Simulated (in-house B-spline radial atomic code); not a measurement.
The outermost shell (largest non-relativistic mean radius) with and without relativity; Dirac values are averaged over j. Computed with a radial B-spline atomic code at the basis-set limit: non-relativistic Hartree-Fock and Dirac-Hartree-Fock, averages of the configuration (point nuclei without relativity, finite nuclei with it).

For ions that NIST doesn't list, the configuration is carried over from the isoelectronic series.

| ion | configuration | outermost shell | radius non-relativistic (bohr) | radius Dirac (bohr) | radius change (%) | level non-relativistic (eV) | level Dirac (eV) | spin-orbit splitting (eV) |
| --- | --- | --- | --- | --- | --- | --- | --- | --- |
| Be2+ | 1s2 | 1s | 0.41414 | 0.41404 | -0.024894 | -154.210 | -154.24 | - |
| Si2+ | [Ne] 3s2 | 3s | 1.9863 | 1.982 | -0.21323 | -32.163 | -32.23 | - |
| V2+ | [Ar] 3d3 | 3d | 1.2906 | 1.2968 | 0.48548 | -28.990 | -28.803 | 0.0617 |
| Pr2+ | [Xe] 4f3 | 5p | 1.8013 | 1.7654 | -1.9945 | -38.755 | -39.552 | 3.0166 |
| Ac2+ | [Rn] 7s1 | ? | ? | ? | ? | ? | ? | ? |
| Ds2+ | [Rn] 5f14 6d6 7s2 | ? | ? | ? | ? | ? | ? | ? |
| Mc2+ | [Rn] 5f14 6d10 7s2 7p1 | 7p | 3.0162 | 2.7796 | -7.8443 | -20.965 | -22.612 | 7.4336 |

Question: Fill in the row of Ac2+.

Answer: outermost shell: 7s; radius non-relativistic (bohr): 4.2264; radius Dirac (bohr): 3.8486; radius change (%): -8.9403; level non-relativistic (eV): -15.155; level Dirac (eV): -16.677.

Question: Fill in the row of Ds2+.

Answer: outermost shell: 7s; radius non-relativistic (bohr): 2.9752; radius Dirac (bohr): 2.368; radius change (%): -20.408; level non-relativistic (eV): -22.159; level Dirac (eV): -29.425.

Timing: 14 timed runs behind this took 0.01 to 2.4 s of wall time each (median 0.26 s), on one thread (processor not recorded).
